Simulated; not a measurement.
Species: H2BClN, SMILES `N[B-]Cl` (charge -1, multiplicity 1).

### Question
Give a relaxed geometry from the program with B3LYP-D3(BJ)/def2-TZVPD.

### Answer
This is not unique; one that fits is the end point of this relaxation (other conformers can exist; outside a Z-matrix the atoms follow the SMILES, hydrogens last).
Cartesian coordinates (Å) in one orientation:
```xyz
5

N     -0.577    -0.072     0.012
B      0.613    -0.771     0.333
Cl     2.054     0.481    -0.133
H     -1.471    -0.507     0.161
H     -0.620     0.870    -0.374
```
